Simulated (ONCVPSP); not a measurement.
Pseudopotential generation for silver: ONCV, PBEsol, scalar-relativistic.

The input file (ONCVPSP 4.0.1):

```
# ATOM AND REFERENCE CONFIGURATION
# atsym  z   nc   nv     iexc    psfile
  Ag 47.00    8    2  -116133      upf
#
#   n    l    f
    1    0    2.00
    2    0    2.00
    2    1    6.00
    3    0    2.00
    3    1    6.00
    3    2   10.00
    4    0    2.00
    4    1    6.00
    4    2   10.00
    5    0    1.00
#
# PSEUDOPOTENTIAL AND OPTIMIZATION
# lmax
    2
#
#   l,   rc,      ep,       ncon, nbas, qcut
    0    2.20    0.00    5   10    3.20
    1    2.05    0.23    3    6    4.80
    2    1.85    0.00    4    9    8.30
#
# LOCAL POTENTIAL
# lloc, lpopt,  rc(5),   dvloc0
    4    5    1.60    6.00
#
# VANDERBILT-KLEINMAN-BYLANDER PROJECTORs
# l, nproj, debl
    0    3    0.50
    1    2    3.20
    2    1    0.60
#
# MODEL CORE CHARGE
# icmod, fcfact, rcfact
    3    3.75    1.25
#
# LOG DERIVATIVE ANALYSIS
# epsh1, epsh2, depsh
   -2.00    5.00    0.02
#
# OUTPUT GRID
# rlmax, drl
    6.00    0.01
#
# TEST CONFIGURATIONS
# ncnf
    4
# nvcnf
#   n    l    f
    2
    4    2   10.00
    5    0    0.00
#
    2
    4    2    9.00
    5    0    0.00
#
    2
    4    2    8.00
    5    0    0.00
#
    2
    4    2    9.00
    5    0    1.00
#
```

Command:

```bash
oncvpsp.x < Ag.dat > Ag.out
```

Output (shortened: citation, most of the input echo, consistency checks and plot data are left out):

```
ONCVPSP  (Optimized Norm-Conservinng Vanderbilt PSeudopotential)
scalar-relativistic version 4.0.1

#   n    l    f        energy (Ha)
    1    0    2.00    -9.3035701E+02
    2    0    2.00    -1.3699048E+02
    2    1    6.00    -1.2289883E+02
    3    0    2.00    -2.5104840E+01
    3    1    6.00    -2.0477290E+01
    3    2   10.00    -1.3174361E+01
    4    0    2.00    -3.4900353E+00
    4    1    6.00    -2.1503360E+00
    4    2   10.00    -2.7389483E-01
    5    0    1.00    -1.6247501E-01

Reference configufation results
  iterations    30
  all-electron total energy (Ha)   -5.31350355D+03

Begin loop to  construct optimized pseudo wave functions
and semi-local pseudopoentials for all angular momenta

   Wellstate for l =  0  n =  6
     eigenvalue =   0.3375
     asymptotic potential =   0.8375
     half-point radius =  6.4821

   Wellstate for l =  0  n =  7
     eigenvalue =   0.8375
     asymptotic potential =   1.3375
     half-point radius =  6.8496

Calculating optimized projector #   1

 for l=   0

    Fraction of norm inside rc  0.232785
    Optimizing pswf for qcut=   3.20 a_B^-1,  ecut=   5.12 Ha
    Residual kinetic energy error=  1.71D-04 Ha
 ERROR pspot:  first pseudo wave function has node,          program will stop
 ERROR pspot: try changing psp parameters for this l
```

The run stopped because the optimised pseudo-wave of the first projector has a node, so the radial equation cannot be inverted for a potential.

The run took about 0.39 s on one core of a shared server CPU.
